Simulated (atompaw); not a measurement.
**lanthanum: PAW (atompaw) pseudisation with PBEsol, scalar-relativistic reference atom.**

Input for atompaw 4.2.0.5:

```
La 57
GGA-PBESOL scalarrelativistic loggrid 2001 logderivrange -5 5 251
6 6 5 4 0 0
6 0 1
6 1 0
5 2 1
4 3 0
0 0 0
c
c
c
c
v
v
c
c
c
v
v
c
c
v
v
3
3.00 2.50 2.05 2.15
n
n
y
-0.25
n
y
-0.25
n
custom rrkj vanderbiltortho besselshape
4 0 ultrasoft
2.60
2.90
2.40
3.00
3.00
3.00
1.55
1.55
PWSCFOUT
UPFDX 0.0125d0 UPFXMIN -7.d0 UPFZMESH 57.d0
END
```

Command:

```bash
atompaw < La.input > La.log
```

Output (summary file):

```
[... start of the log left out ...]
         rc =    3.0002549468383508
        irc =         1512
   rc_shape =    2.5027832826301206
    rc_vloc =    2.0599437460563115
    rc_core =    2.1590782274953013
   Vloc: Non norm-conserving form with l= 4;e=   0.0000E+00
   Projector type: RRKJ pseudization + Vanderbilt ortho.
   Bessel compensation charge shape zeroed at   2.5028E+00

 Number of basis functions     8
 No.   n  nodes  l      Energy         Cp coeff         Occ
  1    5    4    0   -0.3291704E+01 -0.3733804E+01  0.2000000E+01
  2    6    5    0   -0.6153700E+00 -0.4799931E+01  0.1000000E+01
  3    5    3    1   -0.2073943E+01 -0.3183246E+01  0.6000000E+01
  4    6    4    1   -0.3957202E+00 -0.4474929E+01  0.0000000E+00
  5    5    2    2   -0.6268843E+00  0.3776915E+03  0.1000000E+01
  6  999    3    2   -0.2500000E+00  0.2942471E+02  0.0000000E+00
  7    4    0    3   -0.7517497E+00  0.2504096E+03  0.0000000E+00
  8  999    1    3   -0.2500000E+00  0.2699837E+03  0.0000000E+00

 Eigenvalues of overlap operator (in the basis of projectors):
    1       -1.18593820E-01
    2        4.34295130E-02
    3        3.29991362E-01
    4        2.74331664E+00
    5        1.25274960E+01
    6        1.42715778E+01
    7        4.31559104E+02
    8        1.34993736E+04

The overlap operator has at least one negative eigenvalue!
It might be not positive definite...
Program is stopping.
This probably means that your projectors are too similar
or that your PAW basis is incomplete.
Advice: try to change your input parameters (f.i. : reference energies).
```

The run stopped because the overlap operator built from these waves and projectors is not positive definite.

The run took about 9.6 s on one core of a shared server CPU.
